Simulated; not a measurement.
The numbers below are computed, except where a source is named.
Species: Pu86+. Configuration: [He] 2s2 2p4 (the NIST ground configuration).

Code: a radial shooting solver on a logarithmic mesh with Libxc functionals. Model: Dirac Kohn-Sham, LB94 model potential, spin-unpolarised, spherical densities, finite nucleus; open shells fill j = l - 1/2 first; Fermi nuclear charge, rms radius 5.8948 fm.

Energy parts (eV):
| part | energy |
|---|---|
| kinetic | 629671.68 |
| electron-nucleus | -1113358.89 |
| Hartree | 21472.42 |
(The LB94 potential has no energy functional, so no total or exchange-correlation energy is given.)

Orbitals (lengths in bohr, moments of r in powers of bohr; r(90%) holds 90 % of the orbital's charge):
| orbital | occ. | eigenvalue (eV) | <r^2> | <1/r> | r(90%) |
|---|---|---|---|---|---|
| 1s1/2 | 2 | -132484.0 | 0.0002450 | 127.5 | 0.0245 |
| 2s1/2 | 2 | -32404.60 | 0.003462 | 33.11 | 0.0847 |
| 2p1/2 | 2 | -31876.57 | 0.002346 | 33.11 | 0.0728 |
| 2p3/2 | 2 | -27363.71 | 0.003411 | 23.96 | 0.0858 |

The highest occupied level is 2p3/2 at -27364 eV. Summed over all electrons, <r^2> = 0.01893 bohr^2, which gives a Langevin (diamagnetic) susceptibility term of -0.015 x 10^-6 cm^3/mol. The electron density at the nucleus is 6.941e+06 e/bohr^3. The density falls to 0.001 e/bohr^3 at r = 0.24 bohr. For comparison, the ionisation energy in NIST's Atomic Spectra Database is 27400 eV (theoretical). In exact Kohn-Sham theory the highest level is minus the ionisation energy; the functional's error, spin-orbit coupling or QED terms that a run lacks, the filling of open shells and the uncertainty of a tabulated value can all part the two.

Beside tabulated values, note that spin-unpolarised runs miss the spin-polarisation part of the exchange energy of open shells.

The run behind this needed 0.04 s (wall time) on one thread (processor not recorded).
